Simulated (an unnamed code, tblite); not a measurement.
Forces on C₄H₁₆Si₆, a cluster cut from zinc blende SiC (hydrogen-capped) at its PBE-D4/def2-SVP geometry. Total charge 0; singlet.

The xTB rows come from tblite.

GFN1-xTB (tblite), largest force 0.91 eV/Å:

```xyz
26
positions Å, forces eV/Å
Si    2.188    0.265   -0.147    0.901    0.111   -0.060
Si   -0.302    1.863   -1.148   -0.124    0.769   -0.472
Si    0.013   -1.156   -1.883    0.004   -0.476   -0.778
Si    0.303   -1.864    1.147    0.124   -0.768    0.472
Si   -2.188   -0.266    0.149   -0.899   -0.110    0.065
Si   -0.014    1.157    1.882   -0.006    0.476    0.773
C     0.932    0.477   -1.560    0.312    0.159   -0.520
C     1.216   -0.217    1.415    0.407   -0.072    0.472
C    -1.229    1.352    0.432   -0.411    0.450    0.145
C    -0.919   -1.613   -0.289   -0.307   -0.537   -0.096
H     2.940    1.553    0.082   -0.252   -0.676   -0.134
H     3.190   -0.809   -0.493   -0.389    0.598    0.176
H     0.428    3.166   -0.927   -0.415   -0.572   -0.199
H    -1.274    2.056   -2.286    0.503    0.025    0.535
H     0.991   -2.245   -2.248   -0.527    0.507    0.067
H    -0.957   -0.993   -3.028    0.524   -0.169    0.486
H     1.286   -2.959    0.813   -0.509    0.461    0.260
H    -0.437   -2.262    2.400    0.421    0.085   -0.596
H    -3.182   -0.097   -0.974    0.386   -0.109    0.616
H    -2.947   -0.648    1.395    0.255    0.188   -0.662
H     0.719    2.452    2.129   -0.396   -0.618   -0.002
H    -0.757    0.789    3.142    0.401    0.279   -0.549
H     1.485    0.760   -2.484   -0.036   -0.018    0.059
H     1.937   -0.346    2.253   -0.046    0.008   -0.053
H    -1.958    2.154    0.689    0.047   -0.051   -0.017
H    -1.463   -2.569   -0.460    0.035    0.061    0.011
```

GFN2-xTB (tblite), largest force 0.67 eV/Å:

```
Si 0.544 0.066 -0.037
Si -0.076 0.464 -0.286
Si 0.003 -0.288 -0.470
Si 0.075 -0.465 0.284
Si -0.543 -0.065 0.037
Si -0.004 0.288 0.467
C 0.257 0.132 -0.426
C 0.335 -0.057 0.387
C -0.337 0.369 0.122
C -0.254 -0.441 -0.076
H -0.215 -0.464 -0.088
H -0.308 0.400 0.123
H -0.275 -0.425 -0.112
H 0.347 -0.020 0.386
H -0.357 0.367 0.083
H 0.355 -0.091 0.367
H -0.351 0.350 0.153
H 0.279 0.095 -0.427
H 0.305 -0.068 0.414
H 0.217 0.132 -0.452
H -0.268 -0.442 -0.039
H 0.272 0.166 -0.410
H -0.332 -0.170 0.553
H -0.432 0.077 -0.502
H 0.437 -0.480 -0.154
H 0.327 0.572 0.102
```

PBE0-D4/def2-TZVP (unnamed code), largest force 0.49 eV/Å:

```
Si -0.231 -0.027 0.016
Si 0.032 -0.196 0.121
Si -0.002 0.121 0.198
Si -0.033 0.196 -0.121
Si 0.232 0.028 -0.015
Si 0.001 -0.122 -0.200
C 0.082 0.043 -0.135
C 0.108 -0.018 0.123
C -0.108 0.116 0.040
C -0.081 -0.140 -0.023
H -0.162 -0.283 -0.051
H -0.218 0.236 0.076
H -0.161 -0.284 -0.050
H 0.213 -0.041 0.249
H -0.215 0.238 0.079
H 0.213 -0.037 0.249
H -0.216 0.239 0.074
H 0.163 0.085 -0.274
H 0.217 -0.037 0.246
H 0.163 0.084 -0.274
H -0.161 -0.283 -0.052
H 0.164 0.082 -0.275
H -0.245 -0.125 0.409
H -0.319 0.057 -0.371
H 0.323 -0.354 -0.113
H 0.241 0.423 0.076
```

Wall time with 26 atoms in the input: PBE0-D4/def2-TZVP single point in the unnamed code, 62 s on 4 threads, on Arm Neoverse V1. The hosts were shared, so the times are rough. The unnamed code was a development build.
